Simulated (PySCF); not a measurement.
This PySCF input asks for the NMR shieldings of SMILES C#CB[SiH2]Br, C$_{2}$H$_{4}$BBrSi; the geometry comes from GFN2-xTB.

```python
import basis_set_exchange as bse
import numpy as np
from pyscf import gto, dft
from pyscf.prop import nmr

atoms = """
C     2.481665    0.537501    0.278953
C     1.297115    0.515210    0.519906
B    -0.170985    0.453755    0.762996
Si   -1.265319   -0.725475   -0.352315
Br   -2.105896    0.592530   -1.979376
H     3.514745    0.570588    0.082856
H    -0.639406    1.155253    1.578529
H    -2.479514   -1.313709    0.219660
H    -0.618844   -1.779660   -1.136389
"""
names = dict.fromkeys(["C", "B", "Si", "Br", "H"], "pcSseg-1")
basis = {el: gto.basis.parse(bse.get_basis(n, elements=[el], fmt="nwchem")) for el, n in names.items()}
mol = gto.M(atom=atoms, basis=basis, charge=0, verbose=0)
mf = dft.RKS(mol, xc="PBE0")
mf.grids.level = 2
mf.grids.alignment = dft.numint.BLKSIZE   # the property module wants whole blocks of grid points
mf.conv_tol = 1e-9
mf.kernel()

calc = nmr.RKS(mf)   # GIAO
C = mf.mo_coeff
Co = C[:, mf.mo_occ > 0]
resp = mf.gen_response(singlet=True, hermi=2)
def vind(x):   # induced exchange potential for any number of trial vectors
    d = np.einsum("pi,xij,qj->xpq", C, 2 * x.reshape(-1, C.shape[1], Co.shape[1]), Co, optimize=True)
    return np.einsum("xpq,pi,qj->xij", resp(d - d.transpose(0, 2, 1)), C, Co, optimize=True).ravel()
mo1, _ = nmr.rhf.solve_mo1(calc, with_cphf=vind)
sigma = calc.kernel(mo1)
for i, s in enumerate(sigma):   # ppm
    print("%2d %-2s %9.2f" % (i, mol.atom_pure_symbol(i), np.trace(s) / 3))
```

**Question.** What are the results?

**Answer.** 
```
 0 C      15.21
 1 C      83.50
 2 B      20.93
 3 Si    396.84
 4 Br   2901.85
 5 H      24.42
 6 H      23.62
 7 H      26.37
 8 H      26.50
```

These numbers come from an equivalent density-fitted implementation of the same equations, which agrees with the script to about 0.01 ppm for H and up to a few tenths of a ppm for heavy atoms, so last digits may differ.

Relativistic effects, spin–orbit coupling among them, are left out; they matter for Br and for the light atoms bonded to it.

Size and cost of the density-fitted run: 136 basis functions, 34 s wall time on 1 thread of an Arm Neoverse N1, shared host; peak memory 0.76 GiB.
